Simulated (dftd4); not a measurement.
C4H9O2, charge -1, singlet, at a GFN2-xTB geometry (a state made from the parent by changing its charge); D4 for wb97x (dftd4).

dftd4 was given this input:
```
$ dftd4 mol.xyz --func wb97x --charge -1 --json dftd4.json --noedisp --grad

# file mol.xyz
15

C      2.42664565    -0.55257009    -0.30508254
O      1.06541414    -0.36120868    -0.50203608
C      0.39338866     0.00156875     0.69106986
C     -1.14032981     0.40046545     0.45200623
C     -1.74360982    -0.74319114    -0.43897456
O     -1.33277286     1.60745776     0.03656163
H      2.92093775     0.36173592     0.06249233
H      2.86549308    -0.83260747    -1.26555731
H      2.62522977    -1.35617400     0.42692659
H      0.88997399     0.87396014     1.14248433
H      0.46408944    -0.84037307     1.40885649
H     -1.57809486     0.19558387     1.51667005
H     -2.81543487    -0.58230066    -0.54611754
H     -1.28103339    -0.70234536    -1.42107911
H     -1.56885908    -1.72510983     0.00500560
```

The log (banner, timings and long lists left out):

```
                    ____  _____ _____     ____  _  _
      -------------|  _ \|  ___|_   _|---|  _ \| || |------------
     |             | | | | |_    | | ___ | | | | || |_           |
     |             | |_| |  _|   | ||___|| |_| |__   _|          |
     |             |____/|_|     |_|     |____/   |_|            |
     |             ===================================           |
     |            E. Caldeweyher, S. Ehlert & S. Grimme          |
     |          Mulliken Center for Theoretical Chemistry        |
     |                    University of Bonn                     |
      -----------------------------------------------------------

Rational (Becke-Johnson) damping: wb97x-D4-ATM
---------------------
  s6         1.0000
  s8         0.5093
  s9         1.0000
  a1         0.0662
  a2         5.4487
 alp        16.0000
--------------------

Dispersion energy:      -1.9512349094360E-02 Eh

Gradient norm:           1.9335833751344E-03 Eh/a0
--------------------------------------------------
     #    Z           dE/dx      dE/dy      dE/dz
--------------------------------------------------
     1    6 C     7.372E-04 -1.433E-04 -9.760E-05
     2    8 O     6.629E-04 -1.374E-04 -1.893E-04
     3    6 C     2.581E-04  7.382E-05  4.871E-04
     4    6 C    -3.865E-04  1.230E-04  2.427E-04
     5    6 C    -7.963E-04 -5.002E-04 -3.028E-04
     6    8 O    -4.148E-04  8.601E-04  4.936E-05
     7    1 H     1.299E-04 -9.824E-06 -5.507E-05
     8    1 H     9.314E-05 -2.424E-05 -5.875E-05
     9    1 H     1.319E-04 -5.113E-05 -4.368E-05
    10    1 H     5.088E-05  7.951E-05  6.993E-05
    11    1 H     7.294E-05 -4.475E-05  1.363E-04
    12    1 H    -7.885E-05  9.646E-05  2.518E-05
    13    1 H    -1.412E-04 -8.010E-05 -7.294E-05
    14    1 H    -1.424E-04 -7.417E-05 -1.314E-04
    15    1 H    -1.770E-04 -1.678E-04 -5.901E-05
--------------------------------------------------

Virial:
--------------------------------------------------
      component           x          y          z
--------------------------------------------------
          x       1.329E-02 -1.191E-03  8.841E-05
          y      -1.191E-03  4.786E-03  1.514E-03
          z       8.841E-05  1.514E-03  2.446E-03
--------------------------------------------------

[Info] Dispersion results written to 'dftd4.txt'
[Info] JSON dump of results written to 'dftd4.json'
```
